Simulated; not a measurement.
CoCp(PH3)2 (C5H11CoP2) was relaxed with PBE0-D4 (def2-SVP) in these states: neutral singlet, neutral triplet. The geometries follow in no particular order.

A:

Cartesian coordinates in Å:
```
Co 0.088 -0.080 0.067
C -1.027 1.617 0.251
C -1.920 0.512 0.152
C -1.612 -0.146 -1.067
C -0.599 0.607 -1.764
C -0.244 1.702 -0.954
H -0.991 2.330 1.076
H -2.673 0.217 0.880
H -2.103 -1.042 -1.447
H -0.188 0.366 -2.743
H 0.494 2.469 -1.185
P 0.755 -2.033 -0.276
H 0.914 -2.519 -1.611
H 0.032 -3.186 0.178
H 2.021 -2.483 0.206
P 1.410 0.304 1.640
H 2.565 -0.505 1.862
H 0.993 0.307 3.012
H 2.084 1.563 1.725
```

B:

```xyz
19

Co    0.068   -0.371    0.095
C    -1.789    0.391   -0.872
C    -0.963   -0.276   -1.819
C     0.245    0.464   -1.962
C     0.190    1.554   -1.052
C    -1.061    1.508   -0.380
H    -2.798    0.097   -0.582
H    -1.239   -1.161   -2.393
H     1.058    0.236   -2.651
H     0.956    2.317   -0.916
H    -1.414    2.231    0.356
P     2.272   -0.707    0.433
H     3.173    0.073   -0.346
H     2.902   -1.961    0.152
H     2.963   -0.527    1.672
P    -0.868   -0.855    2.088
H    -0.244   -0.717    3.368
H    -1.399   -2.152    2.377
H    -2.053   -0.145    2.433
```

Judge from the bond lengths which geometry belongs to which state (an estimate).

A is the neutral singlet (Co1–C2 2.039 Å, Co1–C4 2.045 Å, Co1–C5 2.073 Å); B is the neutral triplet (Co1–C2 2.228 Å, Co1–C4 2.227 Å, Co1–C5 2.243 Å).

Timing: of two timed runs behind this (PBE0-D4/def2-SVP relaxation; inputs of 19 atoms), the shorter took 56 s of wall time and the longer 3.2 min, on 4 threads of Arm Neoverse V1. Launch command: `dft run in.yaml --threads 4 --pin off --events-out ev --progress --plain --max-ram 4787MiB`. The hosts were shared with other jobs. The program was a development build.
